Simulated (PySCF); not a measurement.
Spectrum to structure. Method used: PySCF 2.14.0, density-fitted response routines, TDDFT PBE0/def2-SVPD, vertical, gas phase, core orbitals frozen in the response. Geometries: GFN2-xTB, one conformer each.

| state | E (eV) | f |
| --- | --- | --- |
| S1 | 7.73 | 0.0035 |
| S2 | 8.18 | 0.016 |
| S3 | 8.54 | 0.0003 |
| S4 | 8.60 | 0.0077 |
| S5 | 8.65 | 0.066 |
| S6 | 8.73 | 0.0024 |

Triplets computed (Tamm–Dancoff): 7.47, 7.69 eV.

**Question.** Which structure fits?
A. `COS(C)(=O)=O`
B. `CO/C=C(/C)CCl`
C. `C(F)OC(=O)C`

**Answer.** A. Its S1, at 7.73 eV, is the highest among the candidates; the nearest of the others has S1 at 5.94 eV. S1 is HOMO→LUMO (95%). Löwdin shares by element: HOMO oxygen 90%, carbon 4% or more; LUMO sulfur 32%, carbon 13% or more, oxygen 9% or more, hydrogen 8% or more (atoms not listed hold the other 37%). At the same level the other candidates give, for their lowest levels:
- `CC(=O)OCF`: 5.94 eV (f 0.001); 7.81 eV (f 0.014); 8.00 eV (f 0.123); 8.50 eV (f 0.019); 8.62 eV (f 0.001); T1 5.36 eV; HOMO -8.50, LUMO -0.16 eV
- `CO/C=C(/C)CCl`: 5.62 eV (f 0.234); 6.02 eV (f 0.097); 6.56 eV (f 0.038); 6.62 eV (f 0.001); 6.67 eV (f 0.003); T1 3.80 eV; HOMO -6.49, LUMO -0.13 eV

Conformer computed: `[CH3:1][O:2][S:3]([CH3:4])(=[O:5])=[O:6]`: C1–O2–S3–C4 180°.

Cost: 3 timed runs behind this (TDDFT PBE0/def2-SVPD; inputs of 11 to 16 atoms) took 13 to 36 s of wall time each, on one thread of Arm Neoverse N1 or Arm Neoverse V2 (where recorded). Some hosts were shared with other jobs, which can slow a run.
